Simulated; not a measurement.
A set of 12 reactions (ligand exchange), with CCSD(T)/CBS values in kJ/mol:

```
                                                                             reaction      ΔE
                               `N[SiH2][TeH]` + `N[AsH2]` → `N[AsH][TeH]` + `N[SiH3]`     2.5
                              `[NH2][Al]([F])[Cl]` + HBr → `[NH2][Al]([F])[Br]` + HCl    -0.5
                               `C[SiH](N)[AlH2]` + H₂Te → `C[SiH](N)[TeH]` + `[AlH3]`   -81.6
                    `O[SiH2]O[Si](F)(Cl)Cl` + `OCS` → `O[SiH2]OCS` + `O[Si](F)(Cl)Cl`     7.3
                                      `S[CH2][GaH2]` + CH₃NH₂ → `C[NH][GaH2]` + CH₃SH   -54.5
`F[SiH]([SiH3])C[SiH3]` + `[CH3][AlH][SH]` → `[CH3][AlH][S][SiH3]` + `F[SiH2]C[SiH3]`   -67.0
                                          `CBC(O)F` + `OC=[Se]` → `CBOC=[Se]` + `OCF`  -141.6
                     `[SiH3][SiH]1CSS1` + `C=C(O)F` → `C=C(F)O[SiH3]` + `C1[SiH2]SS1`   -80.4
                                `C=[C](F)[GaH2]` + `B1CN1` → `[GaH2][N]1BC1` + `C=CF`   -72.3
                                 `N[SiH](F)P` + `C[SiH2]O` → `C[SiH2]OP` + `N[SiH2]F`    32.7
           `O[SiH](O)/C=C/[SiH3]` + `[OH][AlH2]` → `O[SiH](O)[O][AlH2]` + `C=C[SiH3]`  -138.4
                   `[SiH3][N]([SiH3])[InH2]` + CH₃SH → `C[S][InH2]` + `[SiH3]N[SiH3]`   -45.5
```

Isolated molecules relaxed with PBE0-D4/def2-TZVP; ΔE leaves out vibrations. CCSD(T)/CBS is the MP2 limit (def2-TZVPP, def2-QZVPP) plus CCSD(T) − MP2 in def2-TZVPP, frozen cores. This one scheme is used for every species. Functionals use def2-TZVPP. B3LYP here is the variant with VWN-RPA as its local correlation; programs differ in this. Elements past krypton have def2 core potentials. For As, Br, Ga, In, Se, Te outer-core shells are correlated without core-valence functions, which leaves a few kJ/mol of doubt a bond. Scalar relativity is left out up to krypton. One conformer a species, not always the lowest. Close contacts that the SMILES don't draw, and that count in the energies: Ga···S 2.62 Å in `S[CH2][GaH2]`; S···Si 2.66 Å in `[SiH3][SiH]1CSS1`; S···Si 2.66 Å in `C1[SiH2]SS1`.

**Question.** Give the mean, mean absolute and largest difference (level minus CCSD(T)/CBS, kJ/mol) for: PBE-D4, r2SCAN-D4, PBE0-D4, B3LYP-D4, B2PLYP, r2SCAN, PBE0, B3LYP, MP2/def2-TZVPP, CCSD/def2-TZVPP, CCSD(T)/def2-TZVPP, HF/def2-QZVPP, HF/CBS(def2), MP2/CBS(def2). (An estimate is asked.)

**Answer.** Computed: 
```
             level   mean  mean absolute  largest
            PBE-D4    7.2           11.2     26.0
         r2SCAN-D4    1.4            4.5    -10.9
           PBE0-D4    4.6            7.2     19.0
          B3LYP-D4   -1.1            4.0     -9.9
            B2PLYP   -2.6            4.1     -9.3
            r2SCAN    1.2            4.6    -12.0
              PBE0    4.3            7.5    -16.4
             B3LYP   -1.4            6.3    -16.9
    MP2/def2-TZVPP   -3.2            3.5     -9.0
   CCSD/def2-TZVPP   -0.8            3.5      8.3
CCSD(T)/def2-TZVPP    0.2            2.1      7.9
     HF/def2-QZVPP  -10.9           13.6    -29.5
      HF/CBS(def2)  -11.0           13.7    -29.7
     MP2/CBS(def2)   -3.4            3.8    -15.9
```

The largest T1 diagnostic in the set is 0.017, for `CBOC=[Se]` (customary mark 0.02).

CCSD(T)/CBS is a level of theory with its own doubt, and the functionals carry their triple-zeta basis error, so these figures describe this set and don't rank the functionals.

Wall times of runs on species here (2 to 14 atoms): PBE-D4/def2-TZVPP single point (47 runs), 0.25 to 63 s each on 2 to 4 threads, plus one NVIDIA H100 GPU for 3 of the runs; B3LYP-D4/def2-TZVPP single point (47 runs), 0.25 to 23 s each on 2 to 4 threads, plus one NVIDIA H100 GPU for 3 of the runs; r2SCAN-D4/def2-TZVPP single point (47 runs), 0.6 to 48 s each on 2 to 4 threads, plus one NVIDIA H100 GPU for 3 of the runs; MP2/def2-QZVPP single point (35 runs), 3.8 to 36 s each on 2 to 4 threads, plus one NVIDIA H100 GPU for 3 of the runs; PBE0-D4/def2-TZVP relaxation (47 runs), 0.65 s to 3 min each on 2 to 4 threads, plus one NVIDIA H100 GPU for 3 of the runs; PBE0-D4/def2-TZVP vibrational analysis (33 runs), 1.5 s to 3.7 min each on 2 to 4 threads. They ran on various AMD EPYC, Arm Neoverse and Intel Xeon processors (where recorded). Some hosts and some GPUs were shared, and the program was a development build.
